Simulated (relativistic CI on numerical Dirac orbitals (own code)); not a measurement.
## Mc CXIII: sensitivity of the levels to the model

Base calculation: Dirac-Coulomb-Breit CI, separate exchange-only KLI orbitals for each configuration, model QED (radiative potential, 1s self-energy scaled to tabulated hydrogen-like ionisation energies up to Z = 110 and extrapolated), unscaled Slater integrals.

Configuration list (outside the closed core 1s2): 2s, 2p, 3s, 3p, 3d, 4s, 4p, 4d, 4f, 5s, 5p, 5d, 5f, 5g, 6s, 6p, 6d. Levels of other configurations are missing.

The lowest level and the first level of each name with at least 55 % of one term (blank where a level has no safe partner in the second run):

```
    Level  Base (eV)  Shift (eV)
 2s ²S1/2        0.0         0.0
2p ²P°1/2      236.6        -0.1
2p ²P°3/2    13863.4        -0.1
 3s ²S1/2    34686.7        +1.2
3p ²P°1/2    34728.1        +1.3
3p ²P°3/2    38800.5        +1.3
 3d ²D3/2    38802.3        +1.5
 3d ²D5/2    39630.5        +1.5
 4s ²S1/2    46126.4        +1.8
4p ²P°1/2    46140.2        +1.9
4p ²P°3/2    47817.5        +1.9
 4d ²D3/2    47818.8        +1.9
4f ²F°5/2    48172.5        +2.0
 4d ²D5/2    48173.4        +1.9
```

At this charge energies of transitions that change n are usually good to better than 1 %, and those within a shell (Δn = 0) to a few per cent.

Problem. One thing was changed in a second run, which moved the levels as shown. Which?
A. QED terms removed
B. P86 correlation estimate
C. configuration mixing switched off
D. Breit term removed

Solution. B. P86 correlation estimate. A correlation estimate moves all levels of a configuration together before mixing; mixed levels move by a weighted share.

Of two timed runs behind this, the shorter took 1.5 s of wall time and the longer 2.4 s, on one thread (processor not recorded).
